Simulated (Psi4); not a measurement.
CF3 (SMILES F[C-](F)F), charge -1, singlet, at a GFN2-xTB geometry (a gas-phase anion, which may not be bound at this level).

The Psi4 input:
```
memory 2 GB

molecule mol {
-1 1
  C     0.010183   -0.006571    0.532454
  F    -0.018076    1.277920   -0.102267
  F     1.110975   -0.622813   -0.147318
  F    -1.099689   -0.650726   -0.105384
}

set basis 6-31g*
set reference rks
set scf_type pk
set puream true
set d_convergence 1e-8
set dft_radial_points 99
set dft_spherical_points 590

energy('b3lyp5')
print_variables()
```

Q: What is the computed number of basis functions (B3LYP5/6-31G* (Psi4))?

A: 56

Q: Give the total energy at the level B3LYP5/6-31G*.

A: -337.4380 Eh

Q: What nuclear repulsion energy does B3LYP5/6-31G* give?

A: 117.9748 Eh

A gas-phase anion may not be bound at this level; its values then depend on the basis.
